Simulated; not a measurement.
Q: The mean radii <r> (bohr) of the occupied orbitals of an atom or ion are listed with their occupations. All-electron calculation, non-relativistic Kohn-Sham, PBE, spin-unpolarised, spherical densities, point nucleus. Program: a radial shooting solver on a logarithmic mesh with Libxc functionals.

| orbital | occ. | <r> |
|---|---|---|
| 1s | 2 | 0.01527 |
| 2s | 2 | 0.06372 |
| 2p | 6 | 0.05368 |
| 3s | 2 | 0.1577 |
| 3p | 6 | 0.1493 |
| 3d | 10 | 0.1289 |
| 4s | 2 | 0.3321 |
| 4p | 6 | 0.3303 |
| 4d | 10 | 0.3238 |
| 4f | 14 | 0.3056 |
| 5s | 2 | 0.6724 |
| 5p | 6 | 0.6965 |
| 5d | 10 | 0.7613 |
| 6s | 2 | 1.541 |
| 6p | 6 | 1.746 |
| 5f | 11 | 1.053 |
| 7s | 1 | 4.203 |

Name the element and its charge.

A: Z = 99, einsteinium, charge +1: Es+ in [Rn] 5f11 7s1. The 1s radius gives Z: for a bare nucleus <r> = 1.5/Z, 0.01515 bohr for Z = 99, and screening makes it slightly larger (0.01527 here). The occupations add up to 98, and the charge is Z minus that.

Timing: the run behind this took 0.14 s on one thread (processor not recorded).
